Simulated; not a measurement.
Reactions of CH7BFGaSi, SMILES `[BH2][GaH][CH2][SiH2]F`.

Computed with an electronic-structure code on PBE0-D4/def2-TZVP structures; ΔE is electronic, products minus reactants. CCSD(T)/CBS adds triple-zeta CCSD(T) − MP2 to the extrapolated MP2 energy (def2 sets, frozen cores). This one scheme is used for every species. def2 core potentials past Kr. For Ga, Ge, Sn outer-core shells are correlated without core-valence functions, which leaves a few kJ/mol of doubt a bond. Scalar relativity is left out up to krypton. Each species was taken in one conformer, which may not be the lowest.

Problem. Order these by ΔE at CCSD(T)/CBS, lowest first. (Estimate.)
A. `[BH2][GaH][CH2][SiH2]F` + `[SiH3]S` → `[BH2][GaH][SiH3]` + `F[SiH2]CS`
B. `[BH2][GaH][CH2][SiH2]F` + `OC(O)F` → `OC(F)O[SiH2]F` + `[BH2][GaH][CH3]`
C. `[BH2][GaH][CH2][SiH2]F` + CH₃OH → `COC[SiH2]F` + `[BH2][GaH2]`
D. `[BH2][GaH][CH2][SiH2]F` + `O[SiH](O)F` → `O[SiH](F)O[SiH2]F` + `[BH2][GaH][CH3]`
E. `[BH2][GaH][CH2][SiH2]F` + `[OH][SnH2][F]` → `[BH2][GaH][OH]` + `F[SiH2][CH2][SnH2][F]`
F. `[BH2][GaH][CH2][SiH2]F` + `FCC[SiH3]` → `[BH2][GaH][CH2]CF` + `F[SiH2]C[SiH3]`
G. `[BH2][GaH][CH2][SiH2]F` + `N=C(N)S` → `N=C(S)N[SiH2]F` + `[BH2][GaH][CH3]`
H. `[BH2][GaH][CH2][SiH2]F` + `C[NH][GeH3]` → `C[N]([GeH3])[SiH2]F` + `[BH2][GaH][CH3]`

Solution. D (-104.2 kJ/mol), B (-86.1 kJ/mol), H (-61.7 kJ/mol), G (-46.9 kJ/mol), E (-32.8 kJ/mol), F (-0.3 kJ/mol), A (+101.0 kJ/mol), C (+119.9 kJ/mol).

Largest T1 diagnostic: 0.015, for `[BH2][GaH][OH]`.

Wall-clock times of runs on species here (6 to 13 atoms): PBE0-D4/def2-TZVP relaxation (22 runs), 6 s to 2.2 min each on 2 to 4 threads, plus one NVIDIA H100 GPU for 2 of the runs; PBE0-D4/def2-TZVP vibrational analysis (15 runs), 28 s to 3.3 min each on 2 to 4 threads, plus one NVIDIA H100 GPU for one of the runs. They ran on various AMD EPYC, Arm Neoverse and Intel Xeon processors (where recorded). Some hosts and some GPUs were shared, and the program was a development build.
